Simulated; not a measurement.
Species: C$_{3}$H$_{6}$Cl$_{2}$Si, net charge 0, singlet state. 
Coordinates optimised at B3LYP-D3(BJ)/def2-TZVP:
SMILES: [SiH3]CC=C(Cl)Cl
```xyz
12

Si     2.6699    -0.0707     0.7293
C      1.5428    -0.6103    -0.6976
C      0.3939     0.3238    -0.8611
C     -0.8158     0.1741    -0.3326
Cl    -2.0784     1.3425    -0.5455
Cl    -1.2689    -1.1973     0.6261
H      3.1673     1.3017     0.4749
H      1.9080    -0.0827     1.9971
H      3.8259    -0.9933     0.8334
H      2.1392    -0.6342    -1.6127
H      1.2022    -1.6270    -0.4965
H      0.5602     1.2312    -1.4291
```
Charge 0, spin multiplicity 1.

Total electronic energies in hartree. Cores are frozen in the correlated levels unless marked. Spin-orbit coupling is left out. Non-relativistic unless marked X2C. CBS(X,Y): correlation extrapolated as X^-3; Hartree-Fock from the larger set.

```csv
level,program,energy (Eh)
HF/STO-3G,unnamed code,-1310.43847
PBE/def2-TZVPD,unnamed code,?
BLYP-D4/def2-TZVPD,unnamed code + dftd4,-1327.83263
revPBE/def2-TZVPD,unnamed code,-1327.61236
B3LYP/def2-TZVPD,unnamed code,-1327.92970
HSE06-D4/def2-TZVPD,unnamed code + dftd4,?
B2GP-PLYP-D4/def2-TZVPD,unnamed code + dftd4,-1327.22687
MP2/aug-cc-pV(D+d)Z,unnamed code,-1325.86510
MP2/cc-pwCVTZ,unnamed code,-1326.11246
MP2/cc-pV(Q+d)Z,unnamed code,-1326.19236
CCSD/STO-3G,unnamed code,-1310.73227
CCSD/aug-cc-pV(D+d)Z,unnamed code,-1325.93456
CCSD/cc-pwCVTZ,unnamed code,-1326.17551
X2C-CCSD(T)/cc-pVTZ-DK,unnamed code,-1329.66596
"CCSD(T)/CBS(cc-pV(T+d)Z,cc-pV(Q+d)Z)",unnamed code,-1326.3578
```

Task: Some entries are withheld; supply them.

Result: 
- PBE/def2-TZVPD, energy (Eh): -1327.19046
- HSE06-D4/def2-TZVPD, energy (Eh): -1327.28757
